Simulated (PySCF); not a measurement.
A mixed set of molecules.

All values: CAM-B3LYP/def2-SVPD (PySCF) at GFN2-xTB geometries, gas phase, one conformer each. Core orbitals are frozen in the response; Δα² is half the sum of the squared differences of the principal polarisabilities.

Question: Rank by polarisability anisotropy Δα, highest first.
A. `[O:1]=[CH:2][C@@H:3]1[CH2:4][C:5](=[O:6])[CH2:7][O:8]1` with O1–C2–C3–C4 -34°, C2–C3–C4–C5 -100°, C3–C4–C5–O6 173°, C4–C5–C7–O8 -10°, C5–C7–O8–C3 25°
B. `[O:1]=[CH:2][O:3]/[CH:4]=[C:5]1\[CH2:6][CH2:7][O:8]1` with O1–C2–O3–C4 -2°, C2–O3–C4–C5 -40°
C. `C/N=C1/CC=C1F`
D. `C#Cc1cnncc1F`
E. `[PH2:1][SiH2:2][S:3][SiH2:4][CH:5]1[CH2:6][CH2:7]1` with H–P1–Si2–S3 41° and -52°, P1–Si2–S3–Si4 167°, Si2–S3–Si4–C5 -177°, S3–Si4–C5–C6 119°
F. `[O:1]=[C:2]([CH2:3][CH2:4][SiH3:5])[O:6][SiH3:7]` with O1–C2–C3–C4 26°, C2–C3–C4–Si5 -48°, O1–C2–O6–Si7 0°

Answer: E (11.30 Å³), D (9.62 Å³), C (6.05 Å³), B (4.90 Å³), F (4.25 Å³), A (2.11 Å³).

Question: Rank by mean static polarisability, highest first.
A. `O=C[C@@H]1CC(=O)CO1`
B. `[SiH2](C=O)[SiH2]COC`
C. `P[SiH2]S[SiH2]C1CC1`
D. `c1c(n(C=C)nn1)Cl`
E. `FC1=CC/C1=N/C`
F. `[H]/N=C(\C=C)C(=C)F`

Answer: C (20.45 Å³), B (14.79 Å³), D (12.07 Å³), F (10.27 Å³), E (9.97 Å³), A (9.45 Å³).

Question: Rank by HOMO energy, highest first.
A. `O=C[C@@H]1CC(=O)CO1`
B. `C([SiH3])CC(=O)O[SiH3]`
C. `C=Cn1nncc1Cl`
D. `COC[SiH2][SiH2]C=O`
E. `O=CO/C=C1\CCO1`
F. `C/N=C1/CC=C1F`

Answer: E (-7.86 eV), D (-8.19 eV), F (-8.66 eV), C (-8.87 eV), A (-9.12 eV), B (-9.54 eV).

All values together:

| SMILES | formula | μ (D) | HOMO (eV) | LUMO (eV) | α (Å³) | Δα (Å³) | electrons | α per electron (Å³) |
| --- | --- | --- | --- | --- | --- | --- | --- | --- |
| O=C(CC[SiH3])O[SiH3] | C3H10O2Si2 | 2.66 | -9.54 | 0.71 | 13.85 | 4.25 | 72 | 0.192 |
| P[SiH2]S[SiH2]C1CC1 | C3H11PSSi2 | 1.61 | -8.40 | 0.84 | 20.45 | 11.30 | 88 | 0.232 |
| O=C[C@@H]1CC(=O)CO1 | C5H6O3 | 2.55 | -9.12 | -0.42 | 9.45 | 2.11 | 60 | 0.158 |
| C/N=C1/CC=C1F | C5H6FN | 1.26 | -8.66 | -0.03 | 9.97 | 6.05 | 52 | 0.192 |
| C=Cn1nncc1Cl | C4H4ClN3 | 3.17 | -8.87 | -0.42 | 12.07 | 7.55 | 66 | 0.183 |
| COC[SiH2][SiH2]C=O | C3H10O2Si2 | 1.95 | -8.19 | -0.04 | 14.79 | 2.71 | 72 | 0.205 |
| C#Cc1cnncc1F | C6H3FN2 | 3.18 | -8.57 | -1.25 | 12.12 | 9.62 | 62 | 0.196 |
| O=CO/C=C1\CCO1 | C5H6O3 | 1.64 | -7.86 | 0.87 | 10.07 | 4.90 | 60 | 0.168 |
| [H]/N=C(\C=C)C(=C)F | C5H6FN | 1.66 | -8.66 | -1.11 | 10.27 | 7.06 | 52 | 0.197 |

Conformers: `[O:1]=[C:2]([CH2:3][CH2:4][SiH3:5])[O:6][SiH3:7]` with O1–C2–C3–C4 26°, C2–C3–C4–Si5 -48°, O1–C2–O6–Si7 0°; `[PH2:1][SiH2:2][S:3][SiH2:4][CH:5]1[CH2:6][CH2:7]1` with H–P1–Si2–S3 41° and -52°, P1–Si2–S3–Si4 167°, Si2–S3–Si4–C5 -177°, S3–Si4–C5–C6 119°; `[O:1]=[CH:2][C@@H:3]1[CH2:4][C:5](=[O:6])[CH2:7][O:8]1` with O1–C2–C3–C4 -34°, C2–C3–C4–C5 -100°, C3–C4–C5–O6 173°, C4–C5–C7–O8 -10°, C5–C7–O8–C3 25°; `[CH2:1]=[CH:2][n:3]1[n:4][n:5][cH:6][c:7]1[Cl:8]` with C1–C2–N3–N4 0°; `[CH3:1][O:2][CH2:3][SiH2:4][SiH2:5][CH:6]=[O:7]` with C1–O2–C3–Si4 -174°, O2–C3–Si4–Si5 34°, C3–Si4–Si5–C6 24°, Si4–Si5–C6–O7 52°; `[O:1]=[CH:2][O:3]/[CH:4]=[C:5]1\[CH2:6][CH2:7][O:8]1` with O1–C2–O3–C4 -2°, C2–O3–C4–C5 -40°; `[H]/[N:4]=[C:3](\[CH:2]=[CH2:1])[C:5](=[CH2:6])[F:7]` with C1–C2–C3–N4 0°, C2–C3–C5–C6 180°.

Q: How closely does the mean polarisability follow the number of electrons in this set?

A: The correlation coefficient is 0.95; α per electron runs from 0.158 to 0.232 Å³.

Timing: 9 timed runs behind this (TDDFT CAM-B3LYP/def2-SVPD; inputs of 12 to 18 atoms) needed 36 s to 1.9 min of wall time each (median 64 s), on one thread of various Arm Neoverse and Intel Xeon processors (where recorded). Some hosts were shared with other jobs.
